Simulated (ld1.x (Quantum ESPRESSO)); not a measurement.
**Np PAW: all-electron and pseudo phase curves**

| Property | Result |
| --- | --- |
| Element | neptunium |
| Generator | ld1.x (Quantum ESPRESSO) 7.5 |
| Type | PAW |
| Functional | LDA (PZ) |
| Relativity | scalar-relativistic |
| Frozen core | [Xe] 4f14 5d10 |
| Valence charge | 15 |
| Reference configuration | 5f4 6s2 6p6 6d1 7s2 7p0 |
| Partial waves | 6s (bound): rcut 2.10, rcutus 2.30 bohr; 7s (bound): rcut 2.10, rcutus 2.30 bohr; 6p (bound): rcut 2.50, rcutus 3.40 bohr; 7p (bound, empty): rcut 2.50, rcutus 3.40 bohr; 6d (bound): rcut 3.25, rcutus 3.60 bohr; 6d channel at 0.9 Ry: rcut 3.25, rcutus 3.60 bohr; 5f (bound): rcut 0.95, rcutus 1.30 bohr; 5f channel at 1.45 Ry: rcut 0.95, rcutus 1.30 bohr |
| Local potential | all-electron potential smoothed inside 3.20 bohr (lloc = -2) |
| Core correction | Bessel-smoothed model core inside 0.85 bohr |
| Augmentation charge | BESSEL, radius 0.90 bohr |

The phase is arctan(r·u′/u) with u = r·R(r), unwrapped; energies in Ry, scanned from -6 to 5 Ry. A pole is an energy at which the radial function vanishes at the test radius. The pseudo phase is shifted by a multiple of π to meet the all-electron one at the reference energy, and phase errors are pseudo minus all-electron; the curves can meet again beyond the range given. Levels narrower than the energy grid can be missing from the lists of poles. n/a: not evaluated, since a narrow level or a reset projector energy made the automatic matching unsafe.

| channel | radius (bohr) | reference energy (Ry) | poles, all-electron | poles, pseudo | unbroken range about the reference energy with phases within 0.05 rad | phase error 1 Ry above the reference energy (rad) |
| --- | --- | --- | --- | --- | --- | --- |
| s | 3.90 | -0.33 | 0.56, 4.83 | 0.56, 4.73 | n/a | n/a |
| p | 3.90 | -0.09 | -1.74, 1.60 | -1.74, 1.56 | below 2.7 | -0.004 |
| d | 3.90 | -0.18 | 0.16, 3.31 | 0.16, 3.11 | below 3.9 | +0.000 |
| f | 3.90 | -0.32 | -0.30, 2.14 | -0.30, 2.14 | below 3.4 | +0.002 |

Phases in the d channel:

```csv
E (Ry),all-electron,pseudo
-6.00,1.465,1.465
-5.74,1.462,1.462
-5.48,1.460,1.460
-5.22,1.457,1.457
-4.96,1.454,1.454
-4.70,1.451,1.450
-4.44,1.447,1.447
-4.18,1.443,1.443
-3.92,1.439,1.438
-3.66,1.434,1.434
-3.40,1.428,1.428
-3.14,1.422,1.422
-2.88,1.415,1.415
-2.62,1.407,1.407
-2.36,1.397,1.397
-2.10,1.386,1.385
-1.84,1.371,1.371
-1.58,1.352,1.351
-1.32,1.326,1.325
-1.06,1.287,1.286
-0.80,1.217,1.216
-0.54,1.042,1.041
-0.28,0.003,0.002
-0.02,-1.387,-1.387
0.24,-1.617,-1.617
0.50,-1.727,-1.727
0.76,-1.830,-1.830
1.02,-1.984,-1.984
1.28,-2.344,-2.348
1.54,-3.383,-3.413
1.80,-4.178,-4.200
2.06,-4.433,-4.450
2.32,-4.546,-4.562
2.58,-4.612,-4.628
2.84,-4.656,-4.674
3.10,-4.690,-4.711
3.36,-4.718,-4.744
3.62,-4.744,-4.778
3.88,-4.770,-4.817
4.14,-4.798,-4.869
4.40,-4.832,-4.952
4.66,-4.877,-5.130
4.92,-4.949,-5.733
```

Run time: the calculation behind this needed 1.4 s of wall time on one thread (processor not recorded).
